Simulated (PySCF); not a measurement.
Assigning NMR signals

Geometry:
| atom | x (Å) | y (Å) | z (Å) |
| --- | --- | --- | --- |
| Zr1 | -0.146 | 0.394 | -0.894 |
| C2 | 0.280 | -0.720 | 1.369 |
| C3 | 0.806 | -2.118 | 1.429 |
| C4 | 1.046 | 0.471 | 1.350 |
| C5 | 0.159 | 1.580 | 1.333 |
| C6 | -1.161 | 1.079 | 1.350 |
| C7 | -1.089 | -0.334 | 1.353 |
| H8 | 0.182 | -2.805 | 0.839 |
| H9 | 0.823 | -2.486 | 2.468 |
| H10 | 1.832 | -2.178 | 1.039 |
| H11 | 2.135 | 0.525 | 1.353 |
| H12 | 0.450 | 2.631 | 1.310 |
| H13 | -2.075 | 1.672 | 1.331 |
| H14 | -1.939 | -1.017 | 1.358 |
| N15 | 1.704 | 0.483 | -1.776 |
| H16 | 2.589 | 0.077 | -1.482 |
| H17 | 1.889 | 1.104 | -2.561 |
| N18 | -1.203 | 1.935 | -1.736 |
| H19 | -1.817 | 1.786 | -2.535 |
| H20 | -1.348 | 2.883 | -1.400 |
| N21 | -0.974 | -1.309 | -1.684 |
| H22 | -0.546 | -1.776 | -2.481 |
| H23 | -1.741 | -1.888 | -1.353 |

Isolated molecule, single conformer, scalar relativity only through the core potential, one averaged value for each set of equivalent atoms. PBE0-D3(BJ)/def2-SVP geometry; shielding tensors at PBE0/pcSseg-1 (def2-TZVP on Zr) (GIAO); PySCF.

Chemical shifts δ = σref − σ; TMS for 13C (σref 184.41) and 1H (σref 31.27), all at this level.

(1) Assign these signals to the numbered atoms. 13C{1H} NMR (computed): δ 128.2, 113.7, 113.6, 17.6.

(2) Assign these signals to the numbered atoms. 1H NMR (300 MHz, computed): δ 6.16 (m, 2H), 5.89 (d, 2H), 3.51 (br s, 6H), 2.30 (s, 3H).

## Answers

(1) 
128.2 → C2, carbon bonded to 3 C, Zr
113.7 → C4/C7, carbon bonded to 2 C, Zr, H
113.6 → C5/C6, carbon bonded to 2 C, Zr, H
17.6 → C3, carbon bonded to C, 3 H

C4/C7 and C5/C6 lie closer than the usual error of such a calculation, so a measured spectrum could show them in the other order.

(2) 
6.16 → H12/H13, hydrogen on a carbon bonded to 2 C, Zr
5.89 → H11/H14, hydrogen on a carbon bonded to 2 C, Zr
3.51 → H16/H17/H19/H20/H22/H23, hydrogen on a nitrogen bonded to Zr
2.30 → H8/H9/H10, hydrogen on a carbon bonded to C

Zr is described by an effective core potential, so it has no shielding of its own here; spin–orbit effects on the atoms bonded to it, which can be large, are absent, and the values of these neighbours are rough. Exchangeable OH/NH protons stand at their gas-phase positions; hydrogen bonding in a real sample shifts them, mostly to higher δ. Shifts are as computed, not scaled to solution data. Of 1211 compounds with measured shifts, 218 miss one by over three times the rms of a fit or turn the order of signals round; such compounds aren't used in these exercises. Multiplicities follow the n + 1 count of equivalent neighbours, as no J values were calculated; m marks all less simple cases, F and P coupling included.

The PBE0/pcSseg-1 Zr:def2-TZVP NMR shielding run behind this (23 atoms in its input) took 4.4 min on one thread of Intel Xeon at 2.5 GHz, with a peak memory of 1.4 GiB. The host was shared, so the time is rough.
